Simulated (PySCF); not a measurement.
Isomers of C4H9NSi, mass 99.050 u with the commonest isotopes. Method used: PySCF, PBE0-D3(BJ)/def2-SVP geometry optimisation, gas phase. One conformer each, none proved a minimum here; rigid rotors.

Question: Order these by rotational constant C, smallest first.
A. Si(CN)Me3 (`C[Si](C)(C)C#N`)
B. `[CH2:1]=[C:2]([SiH3:3])/[CH:4]=[N:5]\[CH3:6]` with C1–C2–C4–N5 -60°
C. `[CH2:1]=[N:2][SiH2:3][CH:4]1[CH2:5][CH2:6]1` with C1–N2–Si3–C4 -119°, N2–Si3–C4–C5 85°

Answer: C (1411 MHz), B (1456 MHz), A (1975 MHz).

Question: Order these by dipole moment, largest first.
A. `[CH2:1]=[C:2]([SiH3:3])/[CH:4]=[N:5]\[CH3:6]` with C1–C2–C4–N5 -60°
B. `[CH2:1]=[N:2][SiH2:3][CH:4]1[CH2:5][CH2:6]1` with C1–N2–Si3–C4 -119°, N2–Si3–C4–C5 85°
C. Si(CN)Me3 (`C[Si](C)(C#N)C`)

Answer: C (4.21 D), A (1.79 D), B (1.19 D).

Question: Order these by rotational constant A, largest first.
A. `[CH2:1]=[C:2]([SiH3:3])/[CH:4]=[N:5]\[CH3:6]` with C1–C2–C4–N5 -60°
B. Si(CN)Me3, `C[Si](C)(C)C#N`
C. `[CH2:1]=[N:2][SiH2:3][CH:4]1[CH2:5][CH2:6]1` with C1–N2–Si3–C4 -119°, N2–Si3–C4–C5 85°

Answer: C (6894 MHz), A (5093 MHz), B (3091 MHz).

```
           SMILES  point group  Ia (u·Å²)  Ib (u·Å²)  Ic (u·Å²)      κ  μa (D)  μb (D)  μc (D)
   C=N[SiH2]C1CC1           C1      73.31     322.89     358.28  -0.94    0.34    0.77    0.85
C=C([SiH3])/C=N\C           C1      99.23     308.98     347.02  -0.90    0.74    1.52    0.60
   C[Si](C)(C)C#N            –     163.49     255.70     255.86  -1.00    4.21    0.00    0.00
```

Cost: 3 timed runs behind this (PBE0-D3(BJ)/def2-SVP geometry optimisation; inputs of 15 atoms) needed 28 s to 2.5 min of wall time each, on one thread of Arm Neoverse V2 or Intel Xeon 6975P-C (where recorded). Some hosts were shared, so the times are rough.
